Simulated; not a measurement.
Molecular dynamics of C2H9BOSi

Input file:

```yaml
crystal:
  periodic: [false, false, false]
  atoms:
    - { symbol: B, position_ang: [-1.624838, 0.480343, 1.074155] }
    - { symbol: C, position_ang: [-0.406333, 0.460834, 0.131291] }
    - { symbol: Si, position_ang: [0.706022, -0.680003, 1.270033] }
    - { symbol: O, position_ang: [-0.674478, -0.116334, -1.201319] }
    - { symbol: C, position_ang: [0.51936, 0.067984, -2.040805] }
    - { symbol: H, position_ang: [-2.531657, -0.242476, 0.905161] }
    - { symbol: H, position_ang: [-1.58498, 1.15242, 2.034657] }
    - { symbol: H, position_ang: [0.137051, 1.426158, 0.062385] }
    - { symbol: H, position_ang: [1.433391, -1.597152, 0.423973] }
    - { symbol: H, position_ang: [-0.085148, -1.453467, 2.201546] }
    - { symbol: H, position_ang: [1.628677, 0.146469, 2.012599] }
    - { symbol: H, position_ang: [1.40598, -0.48505, -1.660503] }
    - { symbol: H, position_ang: [0.262989, -0.328059, -3.041375] }
    - { symbol: H, position_ang: [0.801066, 1.139032, -2.143099] }
basis:
  gaussian: { orbitals: STO-3G }
hamiltonian:
  xc: b3lyp
  dispersion: d4
md:
  timestep: 0.5
  n_steps: 591
  ensemble: nvt_nose_hoover
  temperature: 1000.0
  initial_velocities: maxwell_boltzmann
  seed: 183873
```

Command:

```bash
$ dft run input.yaml --threads 1 --pin off --max-ram 2048MiB --backend cpu --events-out ev --progress --plain --runs-dir out
```

It starts from a relaxed structure.

Output, in part (step lines, the closing report, with atoms numbered from 0):

```
md step     0: t =     0.00 fs  T =  1000.0 K  F+E_penalty+E_count = -12667.83898581 eV  E_kin = 1.551120 eV  conserved = -12666.28786582 eV  (22 SCF iters)
[... lines left out ...]
Total energy: -12666.29982587 eV, -465.4779330742 hartree
Atom 0 at    -1.603852     0.755928     0.651586 Å, force    -2.133770     0.971508     4.037551 eV/Å
Atom 1 at    -0.200845     0.329888     0.203300 Å, force    -0.802122     0.865136    -4.336611 eV/Å
Atom 2 at     0.676565    -0.632770     1.409106 Å, force     1.396959    -2.940742     0.242946 eV/Å
Atom 3 at    -0.217449    -0.617214    -1.041599 Å, force     0.295608     1.973610     0.435698 eV/Å
Atom 4 at    -0.020148     0.367026    -2.149491 Å, force    -0.648172    -4.975411    -2.681447 eV/Å
Atom 5 at    -2.702451     0.276729     0.415796 Å, force     1.458244     0.303068    -0.662044 eV/Å
Atom 6 at    -1.727429     1.442879     1.749253 Å, force     0.650970    -0.972799    -2.588401 eV/Å
Atom 7 at     0.489038     1.132153    -0.134288 Å, force    -0.380683     0.427986     0.804884 eV/Å
Atom 8 at     1.762228     0.041666     1.957034 Å, force     1.001061     0.875684     0.852367 eV/Å
Atom 9 at     1.189970    -1.756809     0.631718 Å, force     0.037237     0.216380     0.430578 eV/Å
Atom 10 at    -0.215924    -1.150910     2.336840 Å, force    -0.799977    -0.499327     1.429919 eV/Å
Atom 11 at    -0.777636     1.129354    -2.118844 Å, force    -0.204517     1.599572    -0.022566 eV/Å
Atom 12 at     1.024078     0.602663    -2.408331 Å, force     0.363399     1.207242     1.027439 eV/Å
Atom 13 at    -0.252754    -0.284283    -3.075021 Å, force    -0.234236     0.948092     1.029688 eV/Å
Dipole moment:     0.226382     0.240715    -0.009217 e Å
```

The steps, from the saved trajectory:

| time (fs) | T (K) | potential energy less start (eV) | conserved less start (meV/atom) |
| --- | --- | --- | --- |
| 0.0 | 1000 | 0.000 | 0.00 |
| 9.5 | 509 | 0.767 | 0.21 |
| 19.0 | 481 | 0.819 | 0.18 |
| 28.5 | 406 | 0.954 | 0.36 |
| 38.0 | 464 | 0.888 | 0.33 |
| 47.5 | 553 | 0.786 | 0.38 |
| 57.0 | 531 | 0.859 | 0.25 |
| 66.5 | 557 | 0.875 | 0.46 |
| 76.0 | 366 | 1.227 | 0.42 |
| 85.5 | 450 | 1.160 | 0.36 |
| 95.0 | 688 | 0.859 | 0.40 |
| 104.5 | 557 | 1.138 | 0.49 |
| 114.0 | 763 | 0.879 | 0.21 |
| 123.5 | 382 | 1.522 | 0.50 |
| 133.0 | 593 | 1.245 | 0.39 |
| 142.5 | 772 | 1.005 | 0.20 |
| 152.0 | 680 | 1.195 | 0.39 |
| 161.5 | 849 | 0.977 | 0.42 |
| 171.0 | 697 | 1.254 | 0.27 |
| 180.5 | 879 | 1.018 | 0.30 |
| 190.0 | 828 | 1.137 | 0.37 |
| 199.5 | 912 | 1.051 | 0.40 |
| 209.0 | 948 | 1.047 | 0.51 |
| 218.5 | 576 | 1.669 | 0.72 |
| 228.0 | 744 | 1.460 | 0.53 |
| 237.5 | 603 | 1.728 | 0.60 |
| 247.0 | 1063 | 1.069 | 0.40 |
| 256.5 | 740 | 1.623 | 0.70 |
| 266.0 | 916 | 1.406 | 0.58 |
| 275.5 | 772 | 1.698 | 0.66 |
| 285.0 | 883 | 1.583 | 0.39 |
| 294.5 | 913 | 1.604 | 0.81 |

All steps were run. The conserved energy stayed within 0.93 meV per atom of its start (net change 0.57 meV per atom), so the integration is sound. The mean temperature of the second half is 18 % below the set value. A run of 0.3 ps of so small a system gives no equilibrium averages. Limits of this set-up: minimal basis.

The same pairs are bonded in the first frame and the last. Pairs count as bonded within 1.25 times the sum of covalent radii (0.12 Å more for H–H).

Last frame:

```xyz
14
Properties=species:S:1:pos:R:3
B -1.604 0.756 0.652
C -0.201 0.330 0.203
Si 0.677 -0.633 1.409
O -0.217 -0.617 -1.042
C -0.020 0.367 -2.150
H -2.703 0.277 0.416
H -1.727 1.443 1.749
H 0.489 1.132 -0.134
H 1.762 0.042 1.957
H 1.190 -1.757 0.632
H -0.216 -1.151 2.337
H -0.778 1.129 -2.119
H 1.024 0.603 -2.408
H -0.253 -0.284 -3.075
```

Time of the run: 20 min on 1 thread of Intel(R) Xeon(R) Platinum 8488C (Sapphire Rapids) (shared host), peak memory 0.12 GiB.
